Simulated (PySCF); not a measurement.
Species: CF3C(O)NHCH3, C3H4F3NO.
Cartesian coordinates in Å at the PBE0-D3(BJ)/def2-SVP level; atoms count from 1:
```xyz
12
C3H4F3NO angstrom
C     -1.9200   -0.0839    0.0031
N     -0.5490    0.3395    0.1154
C      0.4789   -0.4853   -0.1661
O      0.4023   -1.6382   -0.5207
C      1.8695    0.1539    0.0181
F      2.5054   -0.4243    1.0284
F      1.7934    1.4702    0.2822
F      2.5914    0.0008   -1.0806
H     -2.4607    0.5068   -0.7529
H     -1.9189   -1.1375   -0.3041
H     -2.4458    0.0061    0.9663
H     -0.3376    1.2920    0.3827
```

Computed with PySCF at PBE0/pcSseg-1 and wB97X-D/def2-SVPD, non-relativistic, on one gas-phase PBE0-D3(BJ)/def2-SVP geometry that isn't relaxed in the solvent. The solvent is an IEF-PCM continuum (van der Waals radii × 1.2). Specific hydrogen bonds and non-electrostatic terms are outside this model.

Gas phase at PBE0/pcSseg-1: HOMO -8.12 eV, LUMO -0.21 eV, dipole 4.21 D.

**Question.** What does the continuum do to the energy, the frontier levels and the dipole at PBE0/pcSseg-1 in chloroform and dichloromethane?

**Answer.** 
```
        solvent      ε  E(solvent) − E(gas) (kcal/mol)  polarisation term (kcal/mol)  distortion of the solute (kcal/mol)  HOMO (eV)  LUMO (eV)  dipole (D)
     chloroform  4.711                           -5.06                         -5.82                                 0.76      -7.95      -0.17        5.02
dichloromethane   8.93                           -6.09                         -7.21                                 1.12      -7.93      -0.17        5.19
```

The first energy column is the sum of the next two and covers electrostatics alone. From chloroform to dichloromethane the lowering changes by a factor 1.20, Onsager's factor (ε − 1)/(2ε + 1) by 1.18 and ε itself by 1.9.

**Question.** Which radius a makes the point-dipole formula ΔE = −[(ε − 1)/(2ε + 1)]·μ²/a³ give the value in dichloromethane, with the gas-phase dipole?

**Answer.** μ = 1.657 au and |ΔE| = 0.00971 Eh give a = 2.60 Å; the farthest nucleus lies 2.81 Å from the centroid of the nuclei, so such a sphere wouldn't even hold the nuclei. The formula assumes a rigid point dipole at the centre of a sphere.

**Question.** Give the dipole vector in the frame of the coordinates (D, pointing from negative to positive charge), gas and dichloromethane.

**Answer.** Gas (-3.01, 2.82, 0.87), solvent (-3.56, 3.61, 1.11). Its length changes by +23 % and its direction by 2°.

**Question.** Which Hirshfeld charges (PBE0/pcSseg-1) respond most in chloroform (means over atoms taken as equivalent)?

**Answer.** 
```tsv
atoms	environment	gas (e)	solvent (e)	change
O4	amide oxygen	-0.274	-0.308	-0.034
N2	amide nitrogen	-0.099	-0.086	+0.013
H12	amide N–H hydrogen	+0.127	+0.139	+0.012
C1	N-methyl carbon	-0.054	-0.050	+0.004
H9/H10/H11	methyl hydrogen	+0.053	+0.057	+0.004
F6/F7/F8	fluorine of a CF3 group	-0.084	-0.086	-0.002
C5	CF3 carbon	+0.251	+0.252	+0.001
C3	amide carbonyl carbon	+0.140	+0.139	-0.001
```

**Question.** Which Mayer bond orders change most in chloroform?

**Answer.** 
```tsv
bond	length (Å)	gas	solvent	change
C3–O4	1.209	1.939	1.896	-0.043
N2–C3	1.348	1.171	1.214	+0.043
C5–F8	1.324	1.032	1.025	-0.007
C5–F7	1.345	0.978	0.985	+0.007
N2–H12	1.012	0.915	0.908	-0.007
C5–F6	1.326	1.024	1.019	-0.005
C3–C5	1.542	0.882	0.887	+0.005
C1–N2	1.439	0.927	0.924	-0.003
```

Gas phase at wB97X-D/def2-SVPD: HOMO -10.12 eV, LUMO 1.39 eV, dipole 4.27 D.

**Question.** What does the continuum do to the energy, the frontier levels and the dipole at wB97X-D/def2-SVPD in chloroform and dichloromethane?

**Answer.** 
```
        solvent      ε  E(solvent) − E(gas) (kcal/mol)  polarisation term (kcal/mol)  distortion of the solute (kcal/mol)  HOMO (eV)  LUMO (eV)  dipole (D)
     chloroform  4.711                           -5.21                         -6.11                                 0.90      -9.94       1.43        5.21
dichloromethane   8.93                           -6.29                         -7.64                                 1.35      -9.91       1.43        5.41
```

**Question.** How does the static polarisability (wB97X-D/def2-SVPD, frozen core, with the continuum's full static response) change?

**Answer.** 
```
         medium  isotropic (au)  principal values (au)  ⟨r²⟩ of the electrons (bohr²)
            gas            51.5       41.3, 51.5, 61.6                          927.2
     chloroform            61.2       49.0, 61.3, 73.4                          926.9
dichloromethane            63.5       51.0, 63.3, 76.1                          926.9
```

The isotropic value in dichloromethane is 1.23 times the gas-phase one; no cavity-field correction is applied. ⟨r²⟩ is taken about the centre of nuclear charge.

The pairwise dispersion term of wB97X-D wasn't added to the energies; at a given geometry it leaves orbitals and properties as they are.

Wall time of the runs with 12 atoms in the input: PBE0/pcSseg-1 NMR shielding (3 runs), 17 to 28 s each; TDDFT wB97X-D/def2-SVPD (3 runs), 48 s to 1.7 min each. They ran on one thread (processor not recorded). The times give a sense of scale, and aren't a controlled comparison.
